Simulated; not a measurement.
# Nudged elastic band run: BH$_{10}$N$_{3}$Si

input.yaml

```yaml
crystal:
  periodic: [false, false, false]
  atoms:
    - { symbol: B, position_ang: [-0.011419, -0.641371, -0.570344] }
    - { symbol: H, position_ang: [-0.084656, -1.631182, 0.111751] }
    - { symbol: "N", position_ang: [1.262039, -0.164023, -0.942854] }
    - { symbol: H, position_ang: [2.101835, -0.614864, -0.650226] }
    - { symbol: H, position_ang: [1.418352, 0.641608, -1.512412] }
    - { symbol: "N", position_ang: [-1.212039, 0.017626, -0.935074] }
    - { symbol: H, position_ang: [-2.10736, -0.37585, -0.738222] }
    - { symbol: H, position_ang: [-1.249626, 0.791427, -1.566626] }
    - { symbol: "N", position_ang: [-0.432581, 2.2272, 1.72268] }
    - { symbol: H, position_ang: [-0.803114, 1.606505, 1.026979] }
    - { symbol: Si, position_ang: [1.158572, 2.865429, 1.567081] }
    - { symbol: H, position_ang: [2.272365, 1.933409, 1.897062] }
    - { symbol: H, position_ang: [1.356324, 3.305476, 0.163113] }
    - { symbol: H, position_ang: [1.297267, 4.029726, 2.477657] }
    - { symbol: H, position_ang: [-0.820962, 2.034086, 2.625935] }
basis:
  gaussian: { orbitals: def2-SVP }
hamiltonian:
  xc: hf
neb:
  order_check: false
  images: 5
  f_tol: 0.05
  max_iterations: 60
  final_atoms:
    - { symbol: B, position_ang: [0.04305464, 0.71302103, -0.59094698] }
    - { symbol: H, position_ang: [-0.84694509, -0.47612942, 3.50202168] }
    - { symbol: "N", position_ang: [1.30977487, 0.21742288, -1.0199139] }
    - { symbol: H, position_ang: [1.39794941, -0.454537, -1.7514634] }
    - { symbol: H, position_ang: [2.14442342, 0.31790835, -0.48330581] }
    - { symbol: "N", position_ang: [-1.15464615, 0.25694162, -1.21210414] }
    - { symbol: H, position_ang: [-1.16759293, -0.44232221, -1.92265194] }
    - { symbol: H, position_ang: [-2.04736354, 0.66816459, -1.04531754] }
    - { symbol: "N", position_ang: [-0.02586803, 1.6981785, 0.47190435] }
    - { symbol: H, position_ang: [-0.9508119, 1.93078286, 0.77877779] }
    - { symbol: Si, position_ang: [1.23300361, 2.70119215, 1.10838244] }
    - { symbol: H, position_ang: [2.42498738, 1.89455876, 1.47175872] }
    - { symbol: H, position_ang: [1.69645715, 3.75094427, 0.16589995] }
    - { symbol: H, position_ang: [0.71496839, 3.374147, 2.3236501] }
    - { symbol: H, position_ang: [-0.62639423, -0.12507137, 2.87980868] }
  initial_path:
    images:
      - { positions_ang: [[-0.011419, -0.641371, -0.570344], [-0.084656, -1.631182, 0.111751], [1.262039, -0.164023, -0.942854], [2.101835, -0.614864, -0.650226], [1.418352, 0.641608, -1.512412], [-1.212039, 0.017626, -0.935074], [-2.10736, -0.37585, -0.738222], [-1.249626, 0.791427, -1.566626], [-0.432581, 2.2272, 1.72268], [-0.803114, 1.606505, 1.026979], [1.158572, 2.865429, 1.567081], [2.272365, 1.933409, 1.897062], [1.356324, 3.305476, 0.163113], [1.297267, 4.029726, 2.477657], [-0.820962, 2.034086, 2.625935]] }
      - { positions_ang: [[-0.01032325, -0.42644079, -0.38168104], [-0.04853304, -1.09121008, 0.58624918], [1.28064391, -0.10638762, -0.89754611], [1.99377265, -0.7123236, -0.79249885], [1.53386882, 0.73732047, -1.37016626], [-1.26341556, 0.01599643, -0.87384201], [-2.08297958, -0.5184349, -0.70772186], [-1.37537754, 0.80610182, -1.50005098], [-0.36324702, 2.06426947, 1.34849423], [-0.92114649, 1.81376075, 0.84546898], [1.1603327, 2.77838841, 1.51041276], [2.26638372, 1.84318587, 1.80907711], [1.44771962, 3.43046994, 0.28466321], [1.10548304, 3.74156786, 2.54193612], [-0.57818499, 1.64893798, 2.27370552]] }
      - { positions_ang: [[-0.00922751, -0.21151059, -0.19301809], [-0.01241008, -0.55123815, 1.06074736], [1.29924882, -0.04875223, -0.85223821], [1.8857103, -0.80978321, -0.93477171], [1.64938564, 0.83303294, -1.22792052], [-1.31479212, 0.01436687, -0.81261002], [-2.05859916, -0.6610198, -0.67722172], [-1.50112908, 0.82077663, -1.43347595], [-0.29391304, 1.90133893, 0.97430846], [-1.03917898, 2.02101649, 0.66395896], [1.16209341, 2.69134782, 1.45374452], [2.26040244, 1.75296274, 1.72109222], [1.53911523, 3.55546387, 0.40621343], [0.91369908, 3.45340973, 2.60621524], [-0.33540798, 1.26378996, 1.92147604]] }
      - { positions_ang: [[-0.00813176, 0.00341962, -0.00435513], [0.02371289, -0.01126623, 1.53524554], [1.31785373, 0.00888315, -0.80693032], [1.77764796, -0.90724281, -1.07704456], [1.76490247, 0.9287454, -1.08567478], [-1.36616867, 0.0127373, -0.75137803], [-2.03421874, -0.80360471, -0.64672158], [-1.62688062, 0.83545145, -1.36690093], [-0.22457906, 1.7384084, 0.60012269], [-1.15721146, 2.22827224, 0.48244894], [1.16385411, 2.60430723, 1.39707628], [2.25442117, 1.66273961, 1.63310733], [1.63051085, 3.68045781, 0.52776364], [0.72191512, 3.16525159, 2.67049436], [-0.09263097, 0.87864194, 1.56924656]] }
      - { positions_ang: [[0.00893037, 0.23995342, -0.19988575], [-0.26650644, -0.16622062, 2.19083759], [1.31516078, 0.0783964, -0.87792485], [1.65108177, -0.75634087, -1.30185084], [1.89140945, 0.72513305, -0.88488512], [-1.29566117, 0.09413874, -0.9049534], [-1.74534347, -0.68317721, -1.0720317], [-1.76704159, 0.77968916, -1.25970647], [-0.15834205, 1.72499843, 0.55738324], [-1.08841161, 2.12910911, 0.58122522], [1.18690394, 2.6366022, 1.300845], [2.31127657, 1.74001266, 1.57932446], [1.65249295, 3.7039533, 0.40714241], [0.71959955, 3.2348834, 2.55487961], [-0.27055205, 0.54407084, 2.0061006]] }
      - { positions_ang: [[0.02599251, 0.47648723, -0.39541636], [-0.55672576, -0.32117502, 2.84642963], [1.31246782, 0.14790964, -0.94891937], [1.52451559, -0.60543894, -1.52665712], [2.01791644, 0.5215207, -0.68409546], [-1.22515366, 0.17554018, -1.05852877], [-1.4564682, -0.56274971, -1.49734182], [-1.90720256, 0.72392688, -1.152512], [-0.09210504, 1.71158847, 0.51464379], [-1.01961175, 2.02994598, 0.68000151], [1.20995378, 2.66889718, 1.20461372], [2.36813198, 1.81728571, 1.52554159], [1.67447505, 3.72744878, 0.28652118], [0.71728397, 3.3045152, 2.43926485], [-0.44847314, 0.20949973, 2.44295464]] }
      - { positions_ang: [[0.04305464, 0.71302103, -0.59094698], [-0.84694509, -0.47612942, 3.50202168], [1.30977487, 0.21742288, -1.0199139], [1.39794941, -0.454537, -1.7514634], [2.14442342, 0.31790835, -0.48330581], [-1.15464615, 0.25694162, -1.21210414], [-1.16759293, -0.44232221, -1.92265194], [-2.04736354, 0.66816459, -1.04531754], [-0.02586803, 1.6981785, 0.47190435], [-0.9508119, 1.93078286, 0.77877779], [1.23300361, 2.70119215, 1.10838244], [2.42498738, 1.89455876, 1.47175872], [1.69645715, 3.75094427, 0.16589995], [0.71496839, 3.374147, 2.3236501], [-0.62639423, -0.12507137, 2.87980868]] }
```

Run as:

```bash
$ dft run input.yaml --threads 2 --pin off --max-ram 3072MiB --backend cpu --events-out ev --progress --plain --runs-dir out
```

Output, in part (warnings, iteration lines):

```
NEB end point (image 0): max|allowed force component| = 2.964e-2 eV/Å (the criterion of neb.relax_end_points is 1.000e-2)
NEB end point (image 6): max|allowed force component| = 1.862e-2 eV/Å (the criterion of neb.relax_end_points is 1.000e-2)
NEB iter   1: max|band force component| = 1.706e1 eV/Å  barrier→ = 6.4211 eV  barrier← = 6.7530 eV  Δτ_max = 0.2000 Å  (251 SCF iters)
NEB iter   2: max|band force component| = 3.690e0 eV/Å  barrier→ = 3.8642 eV  barrier← = 4.1961 eV  Δτ_max = 0.2000 Å  (157 SCF iters)
NEB iter   3: max|band force component| = 1.880e0 eV/Å  barrier→ = 3.2947 eV  barrier← = 3.6265 eV  Δτ_max = 0.1996 Å  (158 SCF iters)
NEB iter   4: max|band force component| = 1.656e0 eV/Å  barrier→ = 2.8828 eV  barrier← = 3.2147 eV  Δτ_max = 0.1971 Å  (158 SCF iters)
NEB iter   5: max|band force component| = 2.642e0 eV/Å  barrier→ = 2.4630 eV  barrier← = 2.7949 eV  Δτ_max = 0.0996 Å  (158 SCF iters)
NEB iter   6: max|band force component| = 1.252e0 eV/Å  barrier→ = 2.1711 eV  barrier← = 2.5030 eV  Δτ_max = 0.1962 Å  (159 SCF iters)
NEB iter   7: max|band force component| = 1.216e0 eV/Å  barrier→ = 1.8878 eV  barrier← = 2.2197 eV  Δτ_max = 0.1992 Å  (158 SCF iters)
NEB iter   8: max|band force component| = 1.357e0 eV/Å  barrier→ = 1.7879 eV  barrier← = 2.1198 eV  Δτ_max = 0.1003 Å  (157 SCF iters)
NEB iter   9: max|band force component| = 4.514e-1 eV/Å  barrier→ = 1.6657 eV  barrier← = 1.9975 eV  CI = image 3  Δτ_max = 0.1994 Å  (160 SCF iters)
NEB iter  10: max|band force component| = 6.452e-1 eV/Å  barrier→ = 1.5667 eV  barrier← = 1.8986 eV  CI = image 3  Δτ_max = 0.1004 Å  (159 SCF iters)
NEB iter  11: max|band force component| = 6.715e-1 eV/Å  barrier→ = 1.5110 eV  barrier← = 1.8428 eV  CI = image 3  Δτ_max = 0.1000 Å  (162 SCF iters)
NEB iter  12: max|band force component| = 7.988e-1 eV/Å  barrier→ = 1.4688 eV  barrier← = 1.8007 eV  CI = image 3  Δτ_max = 0.0991 Å  (160 SCF iters)
NEB iter  13: max|band force component| = 8.793e-1 eV/Å  barrier→ = 1.4477 eV  barrier← = 1.7795 eV  CI = image 3  Δτ_max = 0.1959 Å  (160 SCF iters)
NEB iter  14: max|band force component| = 1.635e0 eV/Å  barrier→ = 1.5286 eV  barrier← = 1.8604 eV  CI = image 3  Δτ_max = 0.1991 Å  (158 SCF iters)
NEB iter  15: max|band force component| = 2.114e0 eV/Å  barrier→ = 1.6620 eV  barrier← = 1.9938 eV  CI = image 3  Δτ_max = 0.1991 Å  (160 SCF iters)
NEB iter  16: max|band force component| = 2.232e0 eV/Å  barrier→ = 1.6997 eV  barrier← = 2.0316 eV  CI = image 3  Δτ_max = 0.1992 Å  (156 SCF iters)
NEB iter  17: max|band force component| = 2.572e0 eV/Å  barrier→ = 1.6945 eV  barrier← = 2.0263 eV  CI = image 3  Δτ_max = 0.1982 Å  (156 SCF iters)
NEB iter  18: max|band force component| = 2.947e0 eV/Å  barrier→ = 1.8036 eV  barrier← = 2.1354 eV  CI = image 3  Δτ_max = 0.2000 Å  (159 SCF iters)
NEB iter  19: max|band force component| = 3.229e0 eV/Å  barrier→ = 1.8299 eV  barrier← = 2.1617 eV  CI = image 3  Δτ_max = 0.1988 Å  (160 SCF iters)
NEB iter  20: max|band force component| = 3.163e0 eV/Å  barrier→ = 1.7859 eV  barrier← = 2.1178 eV  CI = image 3  Δτ_max = 0.2000 Å  (159 SCF iters)
NEB iter  21: max|band force component| = 3.137e0 eV/Å  barrier→ = 1.7162 eV  barrier← = 2.0480 eV  CI = image 3  Δτ_max = 0.1984 Å  (159 SCF iters)
NEB iter  22: max|band force component| = 3.652e0 eV/Å  barrier→ = 1.7344 eV  barrier← = 2.0662 eV  CI = image 3  Δτ_max = 0.2000 Å  (161 SCF iters)
NEB iter  23: max|band force component| = 4.134e0 eV/Å  barrier→ = 1.8562 eV  barrier← = 2.1880 eV  CI = image 3  Δτ_max = 0.2000 Å  (161 SCF iters)
NEB iter  24: max|band force component| = 5.675e0 eV/Å  barrier→ = 3.5746 eV  barrier← = 3.9064 eV  CI = image 3  Δτ_max = 0.2000 Å  (161 SCF iters)
NEB iter  25: max|band force component| = 5.561e0 eV/Å  barrier→ = 3.2193 eV  barrier← = 3.5512 eV  CI = image 3  Δτ_max = 0.2000 Å  (160 SCF iters)
NEB iter  26: max|band force component| = 5.009e0 eV/Å  barrier→ = 2.5800 eV  barrier← = 2.9119 eV  CI = image 3  Δτ_max = 0.1990 Å  (160 SCF iters)
NEB iter  27: max|band force component| = 4.425e0 eV/Å  barrier→ = 2.2546 eV  barrier← = 2.5865 eV  CI = image 3  Δτ_max = 0.2000 Å  (152 SCF iters)
NEB iter  28: max|band force component| = 3.579e0 eV/Å  barrier→ = 2.0080 eV  barrier← = 2.3399 eV  CI = image 3  Δτ_max = 0.2000 Å  (160 SCF iters)
NEB iter  29: max|band force component| = 2.595e0 eV/Å  barrier→ = 1.7930 eV  barrier← = 2.1249 eV  CI = image 3  Δτ_max = 0.1976 Å  (159 SCF iters)
NEB iter  30: max|band force component| = 2.261e0 eV/Å  barrier→ = 1.6959 eV  barrier← = 2.0277 eV  CI = image 3  Δτ_max = 0.1995 Å  (159 SCF iters)
NEB iter  31: max|band force component| = 2.189e0 eV/Å  barrier→ = 1.6300 eV  barrier← = 1.9618 eV  CI = image 3  Δτ_max = 0.1988 Å  (158 SCF iters)
NEB iter  32: max|band force component| = 2.278e0 eV/Å  barrier→ = 1.6471 eV  barrier← = 1.9789 eV  CI = image 3  Δτ_max = 0.1992 Å  (161 SCF iters)
NEB iter  33: max|band force component| = 2.529e0 eV/Å  barrier→ = 1.7682 eV  barrier← = 2.1000 eV  CI = image 3  Δτ_max = 0.2000 Å  (161 SCF iters)
NEB iter  34: max|band force component| = 3.067e0 eV/Å  barrier→ = 1.8318 eV  barrier← = 2.1636 eV  CI = image 3  Δτ_max = 0.2000 Å  (159 SCF iters)
NEB iter  35: max|band force component| = 3.043e0 eV/Å  barrier→ = 1.7681 eV  barrier← = 2.0999 eV  CI = image 3  Δτ_max = 0.1998 Å  (156 SCF iters)
NEB iter  36: max|band force component| = 2.809e0 eV/Å  barrier→ = 1.6302 eV  barrier← = 1.9621 eV  CI = image 3  Δτ_max = 0.1988 Å  (159 SCF iters)
NEB iter  37: max|band force component| = 2.711e0 eV/Å  barrier→ = 1.5387 eV  barrier← = 1.8705 eV  CI = image 3  Δτ_max = 0.1982 Å  (161 SCF iters)
NEB iter  38: max|band force component| = 2.659e0 eV/Å  barrier→ = 1.4468 eV  barrier← = 1.7786 eV  CI = image 3  Δτ_max = 0.1996 Å  (160 SCF iters)
NEB iter  39: max|band force component| = 2.615e0 eV/Å  barrier→ = 1.3775 eV  barrier← = 1.7093 eV  CI = image 3  Δτ_max = 0.2000 Å  (151 SCF iters)
NEB iter  40: max|band force component| = 2.176e0 eV/Å  barrier→ = 1.2674 eV  barrier← = 1.5992 eV  CI = image 3  Δτ_max = 0.1999 Å  (161 SCF iters)
NEB iter  41: max|band force component| = 2.304e0 eV/Å  barrier→ = 1.2713 eV  barrier← = 1.6031 eV  CI = image 3  Δτ_max = 0.1004 Å  (158 SCF iters)
NEB iter  42: max|band force component| = 2.255e0 eV/Å  barrier→ = 1.2497 eV  barrier← = 1.5815 eV  CI = image 3  Δτ_max = 0.1010 Å  (157 SCF iters)
NEB iter  43: max|band force component| = 2.284e0 eV/Å  barrier→ = 1.2122 eV  barrier← = 1.5440 eV  CI = image 3  Δτ_max = 0.0501 Å  (160 SCF iters)
NEB iter  44: max|band force component| = 2.249e0 eV/Å  barrier→ = 1.1810 eV  barrier← = 1.5128 eV  CI = image 3  Δτ_max = 0.1009 Å  (162 SCF iters)
NEB iter  45: max|band force component| = 2.325e0 eV/Å  barrier→ = 1.0775 eV  barrier← = 1.4093 eV  CI = image 3  Δτ_max = 0.1006 Å  (160 SCF iters)
NEB iter  46: max|band force component| = 8.126e0 eV/Å  barrier→ = 1.0021 eV  barrier← = 1.3339 eV  CI = image 4  Δτ_max = 0.1006 Å  (160 SCF iters)
NEB iter  47: max|band force component| = 7.359e0 eV/Å  barrier→ = 1.0340 eV  barrier← = 1.3658 eV  CI = image 4  Δτ_max = 0.2000 Å  (161 SCF iters)
NEB iter  48: max|band force component| = 1.691e0 eV/Å  barrier→ = 1.1218 eV  barrier← = 1.4537 eV  CI = image 3  Δτ_max = 0.2000 Å  (155 SCF iters)
NEB iter  49: max|band force component| = 7.556e0 eV/Å  barrier→ = 1.5423 eV  barrier← = 1.8741 eV  CI = image 4  Δτ_max = 0.2000 Å  (159 SCF iters)
NEB iter  50: max|band force component| = 5.422e0 eV/Å  barrier→ = 1.3656 eV  barrier← = 1.6974 eV  CI = image 4  Δτ_max = 0.2000 Å  (158 SCF iters)
NEB iter  51: max|band force component| = 3.457e0 eV/Å  barrier→ = 1.4093 eV  barrier← = 1.7412 eV  CI = image 4  Δτ_max = 0.2000 Å  (159 SCF iters)
NEB iter  52: max|band force component| = 2.621e0 eV/Å  barrier→ = 1.4731 eV  barrier← = 1.8049 eV  CI = image 4  Δτ_max = 0.2000 Å  (159 SCF iters)
NEB iter  53: max|band force component| = 2.526e0 eV/Å  barrier→ = 1.3627 eV  barrier← = 1.6945 eV  CI = image 4  Δτ_max = 0.2000 Å  (156 SCF iters)
NEB iter  54: max|band force component| = 2.482e0 eV/Å  barrier→ = 1.3849 eV  barrier← = 1.7168 eV  CI = image 4  Δτ_max = 0.2000 Å  (158 SCF iters)
NEB iter  55: max|band force component| = 2.751e0 eV/Å  barrier→ = 1.5456 eV  barrier← = 1.8774 eV  CI = image 4  Δτ_max = 0.2000 Å  (157 SCF iters)
NEB iter  56: max|band force component| = 2.821e0 eV/Å  barrier→ = 2.3518 eV  barrier← = 2.6836 eV  CI = image 4  Δτ_max = 0.2000 Å  (157 SCF iters)
NEB iter  57: max|band force component| = 2.580e0 eV/Å  barrier→ = 2.5101 eV  barrier← = 2.8419 eV  CI = image 4  Δτ_max = 0.1994 Å  (160 SCF iters)
NEB iter  58: max|band force component| = 2.603e0 eV/Å  barrier→ = 2.6698 eV  barrier← = 3.0017 eV  CI = image 4  Δτ_max = 0.1995 Å  (157 SCF iters)
NEB iter  59: max|band force component| = 1.999e0 eV/Å  barrier→ = 2.8941 eV  barrier← = 3.2259 eV  CI = image 4  Δτ_max = 0.1961 Å  (157 SCF iters)
NEB iter  60: max|band force component| = 1.283e0 eV/Å  barrier→ = 3.0947 eV  barrier← = 3.4265 eV  CI = image 4  Δτ_max = 0.1999 Å  (157 SCF iters)
Error: NEB band did not converge after 60 iterations: max|band force component| = 1.28e0 eV/Å (threshold 5.0e-2); raise `neb.max_iterations` in a new run, which can start from the last band evaluated (`neb.initial_path`, with `crystal.atoms` and `neb.final_atoms` set to its first and last images), …
```

It did not converge within its limit. The band didn't meet its force threshold, so its energies are provisional: the largest band force was still 1.28 eV/Å, and over the last iterations the top moved between 2.67 and 3.09 eV. Neighbouring images lie up to 4.7 Å apart, so the band is torn or far too coarse. The orbitals stay closed-shell, which can raise the energy where a bond breaks towards radicals; this wasn't checked here.

Final band (atoms are numbered from 1 in the order of the input):

```
image  path coordinate (Å)  energy (eV)  B1–H2 (Å)  N9–H15 (Å)  B1–N9 (Å)
    0                 0.00         0.00       1.20        1.00       3.70
    1                 4.72         0.07       1.21        1.00       4.11
    2                 9.45         0.06       1.21        1.00       4.19
    3                14.18         0.13       1.21        1.00       4.51
    4                18.90         3.09       1.64        1.20       1.65
    5                20.71        -0.26       3.13        2.55       1.45
    6                22.52        -0.33       4.35        3.08       1.45
```

The run took 8.6 min on 2 threads of Arm Neoverse V1, with other jobs on the host, peak memory 0.26 GiB.
